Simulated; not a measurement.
Values are calculated unless marked as measured or tabulated.
Q: The mean radii <r> (bohr) of the occupied orbitals of an atom or ion are listed with their occupations. Code: a radial shooting solver on a logarithmic mesh with Libxc functionals. Model: non-relativistic Kohn-Sham, OLYP, spin-polarised, spherical densities, point nucleus.

orbital  occ.      <r>
1s down     1  0.01453
1s up       1  0.01453
2s up       1  0.06052
2s down     1  0.06052
2p up       3  0.05096
2p down     3  0.05096
3s up       1   0.1493
3s down     1   0.1493
3p up       3   0.1411
3p down     3   0.1411
3d up       5   0.1216
3d down     5   0.1216
4s up       1   0.3116
4s down     1   0.3116
4p up       3   0.3091
4p down     3   0.3091
4d up       5   0.3013
4d down     5   0.3013
4f up       7   0.2810
4f down     7   0.2810
5s up       1   0.6228
5s down     1   0.6228
5p up       3   0.6421
5p down     3   0.6421
5d up       5   0.6924
5d down     5   0.6924
6s up       1    1.380
6s down     1    1.379
5f up       7   0.8744
5f down     7   0.8742
6p up       3    1.520
6p down     3    1.521
6f up       1    4.215

Name the element and its charge. Open shells, if any, are filled with parallel spins first.

A: Z = 104, rutherfordium, charge +3: Rf3+ in [Rn] 5f14 6f1. The 1s radius gives Z: for a bare nucleus <r> = 1.5/Z, 0.01442 bohr for Z = 104, and screening makes it slightly larger (0.01453 here). The occupations add up to 101, and the charge is Z minus that.

Cost: the run behind this needed 0.32 s (wall time) on one thread (processor not recorded).
